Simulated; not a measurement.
Calculated with an electronic-structure code (gas phase, PBE0-D4/def2-TZVP geometries, no zero-point term in ΔE). CCSD(T)/CBS adds triple-zeta CCSD(T) − MP2 to the extrapolated MP2 energy (def2 sets, frozen cores). This one scheme is used for every species. One conformer a species, not always the lowest. Close contacts that the SMILES don't draw, and that count in the energies: Cl···Al 2.53 Å in `[AlH2][SiH2][SiH2]Cl`.

Consider the formal exchange of groups at the Al–Si bond: `[AlH2][SiH2][SiH2]Cl` + `CCC(C)F` → `CC[CH](C)[AlH2]` + `F[SiH2][SiH2]Cl`.

```json
{"species": "`[AlH2][SiH2][SiH2]Cl`", "CCSD(T)/CBS(def2) energy (Eh)": "-1283.58939"}
{"species": "`CCC(C)F`", "CCSD(T)/CBS(def2) energy (Eh)": "-257.43047"}
{"species": "`CC[CH](C)[AlH2]`", "CCSD(T)/CBS(def2) energy (Eh)": "-400.83115"}
{"species": "`F[SiH2][SiH2]Cl`", "CCSD(T)/CBS(def2) energy (Eh)": "-1140.23311"}
```

Problem. Work out ΔE.

Solution. ΔE = (-400.83115) + (-1140.23311) − (-1283.58939) − (-257.43047) = -0.04440 Eh = -1.21 eV.

Largest T1 diagnostic among the species: 0.012.

In def2-TZVPP, CCSD(T) changes the Hartree–Fock value by +0.21 eV (the triples alone add +0.05 eV) and MP2 changes it by +0.04 eV. From PBE to PBE0 (25 % exact exchange), in def2-TZVPP and without D4, ΔE moves by −0.06 eV.

Wall-clock times of runs on species here (8 to 16 atoms): PBE0-D4/def2-TZVPP single point (4 runs), 3.2 to 7 s each on 2 to 4 threads; CCSD(T)/def2-TZVPP single point (4 runs), 11 s to 11 min each on 2 to 4 threads, plus one NVIDIA H100 GPU for one of the runs. They ran on various AMD EPYC, Arm Neoverse and Intel Xeon processors (where recorded). Some hosts and some GPUs were shared, and the program was a development build.
